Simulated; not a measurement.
I2+, 51 electrons, occupied as [Kr] 4d10 5s1 5p3 6p1 (not the ground configuration). Calculated with a radial shooting solver on a logarithmic mesh with Libxc functionals: scalar-relativistic Kohn-Sham, r2SCAN, spin-polarised, spherical densities, finite nucleus; open shells are filled with parallel spins first (spin-orbit coupling, left out, can overturn this in heavy ions); meta-GGA in the generalised Kohn-Sham scheme; Fermi nuclear charge, rms radius 4.75 fm.

Local quantities along the radius. ELF = 1/(1 + alpha^2) is the electron localisation function; alpha = (tau - tau_W)/tau_unif compares the Pauli kinetic energy density with that of the uniform gas (summed over spins). tau is taken from the large components.

```
   r/bohr * ELF (the largest magnitude, 0.999, reaches the edge; | marks zero)
 0.002034 |                                                      *
 0.002368 |                                                      *
 0.002779 |                                                      *
 0.003235 |                                                      *
 0.003766 |                                                      *
 0.004384 |                                                      *
 0.005104 |                                                      *
 0.005989 |                                                      *
 0.006973 |                                                      *
 0.008117 |                                                      *
  0.00945 |                                                      *
  0.01109 |                                                      *
  0.01291 |                                                     *
  0.01503 |                                                    *
   0.0175 |                                                   *
  0.02037 |                                                *
   0.0239 |                                         *
  0.02783 |                                *
  0.03239 |                      *
  0.03771 |                 *
  0.04426 |                 *
  0.05152 |                      *
  0.05998 |                              *
  0.06982 |                                     *
  0.08129 |                                        *
  0.09539 |                                       *
    0.111 |                                 *
   0.1293 |                       *
   0.1505 |                 *
   0.1766 |                   *
   0.2056 |                             *
   0.2394 |                                      *
   0.2787 |                                         *
   0.3244 |                                      *
   0.3807 |                         *
   0.4432 |           *
   0.5159 |            *
   0.6006 |                            *
   0.7048 |                                        *
   0.8206 |                                         *
   0.9553 |                                     *
    1.112 |                           *
    1.295 |                 *
    1.519 |                  *
    1.769 |                               *
    2.059 |                                        *
    2.397 |                                       *
    2.813 |                    *
    3.275 |  *
    3.812 | *
    4.438 |         *
    5.167 |                      *
    6.063 |                      *
    7.058 |             *
    8.217 |    *
    9.566 |*
    11.23 *
```

On this mesh the ELF has minima near r = 0.038, 0.15, 0.44, 1.3, 3.8 bohr, which separate the shells, and maxima near 0.081 (0.75), 0.28 (0.76), 0.82 (0.77), 2.1 (0.74), 6.1 (0.42).

Time and hardware: the calculation behind this took 0.24 s (wall time) on one thread (processor not recorded).
